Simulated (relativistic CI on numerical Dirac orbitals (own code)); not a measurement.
**Sensitivity of the levels of Ts¹⁸⁺ to α and to the nuclear radius**

Method of calculation: Dirac-Coulomb-Breit CI, KLI orbitals optimised for each configuration, derivatives by finite differences, unscaled Slater integrals, QED left out (own radial code, finite nucleus).

Configuration list (outside the closed core [Xe] 4f14 5d10): 5f¹³6s²6p⁶, 5f¹⁴6s²6p⁵, 5f¹⁴6s6p⁶, 5f¹³6s²6p⁵6d, 5f¹³6s²6p⁵6f, 5f¹⁴6s²6p⁴6d, 5f¹⁴6s6p⁵6d, 5f¹³6s6p⁶6d. Levels of other configurations are missing.

With x = (α/α₀)² − 1 an excitation energy changes as ω = ω₀ + qx; K = 2q/ω₀ is the relative enhancement. Terms are leading LS components, so labels can repeat. The field-shift factor is F = δν/δ⟨r²⟩ for the transition from the lowest level.

Lowest level 5f¹⁴6s²6p⁵ ²P°3/2.

| Level | ω₀ (cm⁻¹) | q (cm⁻¹) | F (GHz/fm²) |
| --- | --- | --- | --- |
| 5f¹⁴6s²6p⁴6d ⁴D3/2 | 522538 | 26390 | 302 |
| 5f¹⁴6s²6p⁴6d ⁴D5/2 | 531788 | 30940 | 306 |
| 5f¹⁴6s²6p⁴6d ⁴P1/2 | 534280 | 32130 | 268 |
| 5f¹⁴6s²6p⁴6d ²F7/2 | 540598 | 26890 | 307 |
| 5f¹³6s²6p⁶ ²F°7/2 | 569295 | -351700 | 416 |
| 5f¹⁴6s²6p⁴6d ²D3/2 | 572102 | 30550 | 311 |
| 5f¹⁴6s²6p⁴6d ²F7/2 | 603712 | 95090 | 406 |
| 5f¹⁴6s²6p⁴6d ⁴F9/2 | 606732 | 93970 | 413 |
| 5f¹⁴6s²6p⁴6d ²P1/2 | 624099 | 109400 | 226 |
| 5f¹³6s²6p⁶ ²F°5/2 | 643724 | -289500 | 478 |
| 5f¹⁴6s²6p⁴6d ²D5/2 | 654863 | 95530 | 416 |
| 5f¹⁴6s²6p⁵ ²P°1/2 | 663761 | 1.345e+06 | -3930 |
| 5f¹⁴6s²6p⁴6d ²P3/2 | 675113 | 97040 | 388 |

At this charge transitions that keep the count of f electrons are usually good to a few per cent. Levels that differ in their count of f electrons can be misplaced by several ten thousand cm⁻¹, since the correlation energy of f electrons is missing or only estimated; rates across such gaps can be off by orders of magnitude.

Q: Which transition from the lowest level has the largest |K|?

A: 5f¹⁴6s²6p⁵ ²P°1/2 at 663761 cm⁻¹, K = 4.05.
